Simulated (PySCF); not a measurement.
# Telling isomers of C$_{3}$H$_{11}$NOSi$_{4}$ apart by NMR

Relativity neglected, averaged over atoms made equivalent by symmetry, fast rotation or ring inversion, in vacuum, one conformer. Geometry from GFN2-xTB; GIAO PBE0/pcSseg-1 shieldings; PySCF 2.14.0 with density-fitted response routines.

Chemical shifts δ = σref − σ; 1H (σ = 31.72 ppm), 13C (σ = 186.93 ppm) vs TMS, all at this level. Where no couplings were computed, multiplicities follow the n + 1 count of equivalent neighbours, and m marks all less simple cases (inequivalent or close neighbours, rings, F or P nearby). Shifts are as computed. Against solution values, carbons near 30 ppm lie about +3 ppm off and those near 130 ppm about +5 ppm. Of 1309 compounds with measured shifts, 239 miss one by over three times the rms of a fit or turn the order of signals round; such compounds aren't used in these exercises. OH and NH positions are gas-phase values without hydrogen bonding to other molecules.

(1) Tabulate the signals of `CCO[Si]1(C#N)[SiH2][SiH2][SiH2]1`, `C=C[Si@](O)(C#N)[SiH]([SiH3])[SiH3]` and their relative energies.

(2) What is the quickest way to tell CCO[Si]1(C#N)[SiH2][SiH2][SiH2]1 from C=C[Si@](O)(C#N)[SiH]([SiH3])[SiH3]?

Answers

(1) 
```tsv
SMILES	carbon types	δC	δH	E rel. (kcal/mol)
CCO[Si]1(C#N)[SiH2][SiH2][SiH2]1	1×C 1×CH2 1×CH3	124.9, 64.1, 20.3	4.41 (m, 2H), 4.25 (m, 2H), 4.03 (m, 1H), 4.01 (m, 1H), 3.88 (q, 2H), 1.37 (t, 3H)	0.0
C=C[Si@](O)(C#N)[SiH]([SiH3])[SiH3]	1×C 1×CH 1×CH2	144.6, 143.1, 127.7	6.62 (m, 1H), 6.41 (m, 1H), 6.21 (m, 1H), 3.78 (d, 3H), 3.69 (d, 3H), 3.25 (m, 1H), 1.94 (br s, 1H)	5.3
```

Energies are electronic energies at PBE0/pcSseg-1 on these geometries, without zero-point or thermal terms, each for the one conformer computed, which needn't be the lowest.

(2) Both give the same number of carbon signals, but DEPT or the intensities differ. The first has an sp3 CH2 bonded to O at 64.1 ppm, the second an alkene CH at 144.6 ppm. Their most deshielded carbons lie at 124.9 and 144.6 ppm. In the proton spectra the most deshielded non-exchanging signals are 4.41 (m, 2H) and 6.62 (m, 1H).

Cost: of two timed runs behind this (PBE0/pcSseg-1 NMR shielding; inputs of 20 atoms), the shorter needed 53 s of wall time and the longer 2.1 min, on one thread of Arm Neoverse N1 or Arm Neoverse V2. The hosts were shared with other jobs, which can slow a run.
